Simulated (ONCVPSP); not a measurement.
**How hard is this californium (Cf) ONCV potential?**

```json
{
 "Element": "Cf",
 "Generator": "ONCVPSP 4.0.1",
 "Type": "optimised norm-conserving Vanderbilt (ONCV)",
 "Functional": "BLYP",
 "Relativity": "scalar-relativistic",
 "Frozen core": "[Xe] 4f14 5d10 5f9",
 "Valence charge": "11",
 "Reference configuration": "6s2 6p6 6d1 7s1 7p1",
 "Partial waves": "6s+7s: rc 2.00 bohr, ncon 3, nbas 6, qcut 7 1/bohr, 2 projectors; 6p+7p: rc 2.45 bohr, ncon 4, nbas 8, qcut 5.8 1/bohr, 3 projectors, debl 0.5 Ha; 6d: rc 3.15 bohr, ncon 3, nbas 7, qcut 5.3 1/bohr, 1 projector",
 "Local potential": "polynomial inside 1.35 bohr (lpopt 5, dvloc0 0 Ha)",
 "Core correction": "Teter function, fcfact 4.5, rcfact 1.2"
}
```

Q: For each optimised wave give the share of its norm inside rc, the residual kinetic energy above qcut (Ha) and the cutoffs (Ha) for errors of 10, 1, 0.1 and 0.01 mHa per electron.

A:

```csv
wave,norm inside rc,residual KE,10 mHa,1 mHa,0.1 mHa,0.01 mHa
6s,0.944,4.2e-07,13.0,16.5,19.2,21.7
7s,0.064,1.5e-07,10.3,14.7,18.0,20.6
6p,0.920,2.5e-07,4.6,6.5,11.8,14.0
7p,0.032,2.1e-07,3.2,4.8,10.2,13.3
p projector 3,0.075,1.1e-06,4.0,6.0,12.4,14.9
6d,0.631,9.7e-10,4.5,6.5,8.2,9.6
```

The occupied waves need 16 Ha and 19 Ha for 1 and 0.1 mHa. Note: ghosts flagged at negative energy: s at -37.2 eV; GHOST(+) flagged for p at 162.1 eV. A true bound ghost makes a file unfit for plane-wave use.

Cost: the ONCVPSP run behind this took 6.5 s of wall time on one thread (processor not recorded).
